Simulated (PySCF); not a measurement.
## C₆ coefficients of unlike pairs at PBE

Calculated with PySCF 2.14 from the dipole response of each species, C₆(A,B) = (3/π) ∫ α_A(iu) α_B(iu) du, in atomic units, from isotropic polarisabilities. For ions this is the dispersion term alone; charge-induced terms of lower order in 1/R come first.

| species | configuration | basis | relativity | α (bohr³) | C₆ (like pair) |
| --- | --- | --- | --- | --- | --- |
| F³⁺ | [He] 2s2 2p2 (3P) | aug-cc-pVQZ with one added diffuse shell each of s, p, d, f, g type (7s6p5d4f3g) | none | 0.9419 | 0.8521 |
| Si²⁺ | [Ne] 3s2 (1S) | aug-cc-pCVQZ-DK (10s9p7d5f3g) | spin-free X2C | 11.59 | 39.70 |
| Fr⁺ | [Rn] (1S) | aug-cc-pVTZ-X2C (10s9p7d4f) | spin-free X2C | 20.20 | 202.2 |
| Cr⁺ | [Ar] 3d5 (6S) | aug-cc-pVTZ with one added diffuse shell each of s, p, d, f, g type (9s8p6d4f3g) | none | 14.45 | 54.44 |

(1) Estimate C₆ for Si²⁺ with F³⁺.

No spin-orbit coupling is included.

The other pairs:

```
     pair     C₆
 Cr⁺, Fr⁺  102.8
Cr⁺, Si²⁺  45.80
 Fr⁺, F³⁺  12.35
Fr⁺, Si²⁺  86.66
 Cr⁺, F³⁺  6.180
```

Answers

(1) The integral gives 4.923. The combination rule 2 C_A C_B / (C_A α_B/α_A + C_B α_A/α_B) gives 4.934 and the geometric mean 5.816.
